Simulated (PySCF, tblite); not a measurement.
Isomers of C5H10OSSi, one GFN2-xTB conformer each. Single-point energies are computed at PBE0/pcSseg-1 (PySCF, gas phase, no added dispersion term), electronic only.

Question: Rank them by PBE0/pcSseg-1 energy, lowest first (kJ/mol).
A. `[CH2:1]=[CH:2][CH2:3][O:4][Si@@H:5]([SH:6])[CH:7]=[CH2:8]` with C1–C2–C3–O4 -136°, C2–C3–O4–Si5 108°, C3–O4–Si5–S6 178°, O4–Si5–S6–H -10°, O4–Si5–C7–C8 4°
B. `[OH:1][C@@H:2]1[CH2:3][C@@:4]12[CH2:5][C@H:6]2[S:7][SiH3:8]` with H–O1–C2–C3 71°, C5–C6–S7–Si8 -75°
C. `[CH2:1]=[C:2]([CH3:3])[SiH2:4][O:5][C:6]([CH3:7])=[S:8]` with C1–C2–Si4–O5 2°, C2–Si4–O5–C6 178°, Si4–O5–C6–C7 180°
D. `[CH3:1][CH2:2][C:3]#[C:4][Si@H:5]([OH:6])[S:7][CH3:8]` with C4–Si5–O6–H -87°, C4–Si5–S7–C8 -54°
E. `[CH2:1]=[C:2]1[C@@H:3]([O:4][CH3:5])[Si@H:6]1[S:7][CH3:8]` with C2–C3–O4–C5 -68°, C3–Si6–S7–C8 -44°

Answer: D (0.0), C (30.5), A (44.3), B (217.8), E (255.4).

As drawn, the lowest has a C≡C bond, an O–H bond and an Si–O bond, which the highest lacks; the highest has a three-membered ring and a C=C bond outside aromatic rings, which the lowest lacks. GFN2-xTB itself gives, in the same order: 21.5, 0.0, 58.2, 124.3, 281.9. GFN2-xTB puts C=C(C)[SiH2]OC(C)=S lowest instead; measured from each level's own lowest isomer, the values differ by up to 93.5 kJ/mol (O[C@@H]1C[C@@]12C[C@H]2S[SiH3]: 124.3 against 217.8).

Which frontier levels, dipoles and rotational constants go with these structures?

| SMILES | HOMO (eV, PBE0/pcSseg-1) | LUMO (eV) | dipole (D) | A, B, C (MHz) |
| --- | --- | --- | --- | --- |
| CCC#C[Si@H](O)SC | -6.73 | -0.38 | 2.94 | 1909, 755.4, 577.2 |
| C=C(C)[SiH2]OC(C)=S | -6.63 | -1.40 | 2.55 | 3158, 735.6, 605.3 |
| C=CCO[Si@@H](S)C=C | -7.06 | -0.50 | 3.15 | 2198, 843.5, 677.8 |
| O[C@@H]1C[C@@]12C[C@H]2S[SiH3] | -6.88 | 0.02 | 3.04 | 3157, 793.9, 683.1 |
| C=C1[C@@H](OC)[Si@H]1SC | -6.62 | -1.00 | 1.93 | 1966, 1058, 798.4 |

What happens when harmonic zero-point energies from GFN2-xTB frequencies are added?

```csv
SMILES,ZPE (kJ/mol),electronic (kJ/mol),with ZPE (kJ/mol)
CCC#C[Si@H](O)SC,355.4,0.0,0.0
C=C(C)[SiH2]OC(C)=S,351.6,30.5,26.6
C=CCO[Si@@H](S)C=C,348.1,44.3,36.9
O[C@@H]1C[C@@]12C[C@H]2S[SiH3],348.3,217.8,210.7
C=C1[C@@H](OC)[Si@H]1SC,354.6,255.4,254.6
```

The zero-point energies span 7.3 kJ/mol. The order is unchanged.

Wall-clock times with 18 atoms in the input: PBE0/pcSseg-1 NMR shielding in PySCF (5 runs), 17 s to 2 min each. They ran on one thread of various AMD EPYC, Arm Neoverse and Intel Xeon processors. The times give a sense of scale. The hosts were shared with other jobs.
